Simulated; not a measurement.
The same substitution along the group F, Cl, Br.

Computed with an electronic-structure code on PBE0-D4/def2-TZVP structures; ΔE is electronic, products minus reactants. CCSD(T)/CBS is the MP2 limit (def2-TZVPP, def2-QZVPP) plus CCSD(T) − MP2 in def2-TZVPP, frozen cores. Functionals use def2-TZVPP. def2 core potentials past Kr. For Br, Sn outer-core shells are correlated without core-valence functions, which leaves a few kJ/mol of doubt a bond. Scalar relativity is left out up to krypton. Each species was taken in one conformer, which may not be the lowest.

```
                                                                    reaction  ωB97X-V (kcal/mol)
  `[CH3][SnH]([OH])[F]` + `N[CH2][SnH3]` → `CN[CH2][SnH3]` + `[OH][SnH2][F]`                13.9
`[CH3][SnH]([OH])[Cl]` + `N[CH2][SnH3]` → `CN[CH2][SnH3]` + `[OH][SnH2][Cl]`                14.3
`[CH3][SnH]([OH])[Br]` + `N[CH2][SnH3]` → `CN[CH2][SnH3]` + `[OH][SnH2][Br]`                14.3
```

Give the CCSD(T)/CBS values in the same order. (Best estimate.)

The calculation gave: 16.3, 16.6, 16.7 kcal/mol.

Largest T1 diagnostic: 0.014, for `[OH][SnH2][F]`.

Wall-clock times of runs on species here: CCSD(T)/def2-TZVPP single point (8 runs), 4.6 s to 5.4 min each. They ran on 2 to 4 threads of various AMD EPYC, Arm Neoverse and Intel Xeon processors (where recorded), plus one NVIDIA H100 GPU for one of the runs. Some shared hosts and GPUs; development build.
